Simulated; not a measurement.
A nudged elastic band was laid between two geometries of H4MgNOSi (8 atoms, charge 1, multiplicity 1).

The calculation used RKS B3LYP-D4/6-31G* in the program.

```
movable images  : 7
climbing image  : yes
spring          : 5.0 eV/Å²
optimiser       : quadratic models (default)
start path      : through a guess of the saddle point
force threshold : 0.03 eV/Å
iteration limit : 60
end points      : relaxed
```

First end point:

```xyz
8
Properties=species:S:1:pos:R:3
O -1.124 1.641 -0.635
Si 0.336 1.206 -0.148
N 0.783 -0.314 0.277
Mg -0.069 -2.142 0.407
H -1.927 1.111 -0.750
H 1.238 2.358 -0.129
H 1.770 -0.329 0.551
H -1.006 -3.530 0.426
```

Last end point:

```xyz
8
Properties=species:S:1:pos:R:3
O -1.258 1.071 -0.559
Si 0.295 1.103 -0.139
N 0.884 -0.350 0.311
Mg -0.107 -2.118 0.391
H -1.773 1.839 -0.853
H 1.030 2.375 -0.187
H 1.869 -0.352 0.582
H -0.939 -3.570 0.454
```

Question: What changes between the two ends?

Answer: No bond is made or broken. The dihedral H5–O1–Si2–N3 goes from 0 to 180°.

Question: Give the energies along the band, and the barrier.

Answer: The forces met the threshold. The highest image is number 4 of 0 to 8, 0.077 eV above the first end and 0.198 eV above the last; the last end lies 0.121 eV below the first. A vibrational analysis at the climbing image gives one clearly imaginary mode, 383i cm⁻¹: a first-order saddle point. Limits of this set-up: the dipole of an ion depends on the origin.

```csv
image,path coordinate (Å),energy (eV),dihedral H5–O1–Si2–N3 (°)
0,0.00,0.000,0
1,0.18,0.002,5
2,0.37,0.017,23
3,0.55,0.055,49
4,0.74,0.077,78
5,0.96,0.040,110
6,1.18,-0.040,138
7,1.41,-0.104,162
8,1.63,-0.121,180
```

Question: What is the geometry of the highest image?

Answer: 
```xyz
8
Properties=species:S:1:pos:R:3
O -1.103 1.345 -0.837
Si 0.338 1.154 -0.183
N 0.825 -0.308 0.370
Mg -0.072 -2.123 0.368
H -2.014 1.433 -0.529
H 1.217 2.326 -0.243
H 1.785 -0.294 0.723
H -0.976 -3.532 0.331
```

Question: What are the harmonic wavenumbers there?

Answer: 383i, 89, 147, 241, 277, 369, 471, 501, 543, 626, 843, 954, 1098, 1141, 1712, 2378, 3490, 3848 cm⁻¹.

The run took 3.7 min on 1 CPU thread of a shared host.
